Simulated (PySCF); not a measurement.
fluoronium with 1 HF (F2H3), SMILES F.[FH2+] (of its parts, which are bonded in the computed structure), charge +1, multiplicity 1.

Coordinates come from a ωB97X-D3(BJ)/def2-TZVP optimisation.

Method: B3LYP/def2-TZVPD (PySCF).

Symmetry labels are those of the subgroup C2h that the program uses (full group C2h).

Computed valence orbital energies around the gap with their symmetry:
```tsv
orbital	symmetry	energy (eV)
HOMO−7	Ag	-42.96
HOMO−6	Bu	-42.15
HOMO−5	Ag	-26.71
HOMO−4	Bu	-24.50
HOMO−3	Ag	-22.27
HOMO−2	Au	-21.03
HOMO−1	Bu	-20.85
HOMO	Bg	-20.56
LUMO	Ag	-7.00
LUMO+1	Bu	-5.91
LUMO+2	Bu	-3.12
LUMO+3	Au	-3.09
```
